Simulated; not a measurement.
Results of a calculation; reference values are marked as such.
A nucleus of charge 93.25 with 91 electrons, configuration [Rn] 5f5.

Level of theory: Dirac Kohn-Sham, PBEsol, spin-unpolarised, spherical densities, finite nucleus; open shells are shared between the two j in proportion to 2j + 1; Fermi nuclear charge, rms radius 5.7436 fm (a radial shooting solver on a logarithmic mesh with Libxc functionals).

Energy parts (eV):
| part | energy |
|---|---|
| total | -790580.17 |
| kinetic | 973702.95 |
| electron-nucleus | -2044317.74 |
| Hartree | 293183.36 |
| exchange-correlation | -13148.73 |

Orbitals (lengths in bohr, moments of r in powers of bohr):
orbital	occ.	eigenvalue (eV)	<r>
1s1/2	2	-119490.5	0.01339
2s1/2	2	-22444.33	0.05540
2p1/2	2	-21679.04	0.04474
2p3/2	4	-17587.93	0.05514
3s1/2	2	-5700.655	0.1443
3p1/2	2	-5346.632	0.1354
3p3/2	4	-4400.756	0.1541
3d3/2	4	-3832.926	0.1327
3d5/2	6	-3642.313	0.1382
4s1/2	2	-1473.681	0.3133
4p1/2	2	-1312.429	0.3112
4p3/2	4	-1064.058	0.3481
4d3/2	4	-805.4054	0.3442
4d5/2	6	-759.8913	0.3552
4f5/2	6	-419.6180	0.3431
4f7/2	8	-407.6169	0.3485
5s1/2	2	-339.7391	0.6504
5p1/2	2	-276.2675	0.6753
5p3/2	4	-216.4201	0.7549
5d3/2	4	-123.0703	0.8432
5d5/2	6	-114.1868	0.8715
6s1/2	2	-63.5017	1.441
6p1/2	2	-45.1977	1.609
6p3/2	4	-35.6158	1.845
5f5/2	2.14286	-17.9921	1.388
5f7/2	2.85714	-17.0312	1.431

The highest occupied level is 5f7/2 at -17.031 eV. The density falls to 0.001 e/bohr^3 at r = 3.73 bohr. The electron density at the nucleus is 6.891e+06 e/bohr^3. Summed over all electrons, <r^2> = 55.86 bohr^2, which gives a Langevin (diamagnetic) susceptibility term of -44.2 x 10^-6 cm^3/mol.

Time and hardware: the run behind this took 0.25 s of wall time on one thread (processor not recorded).
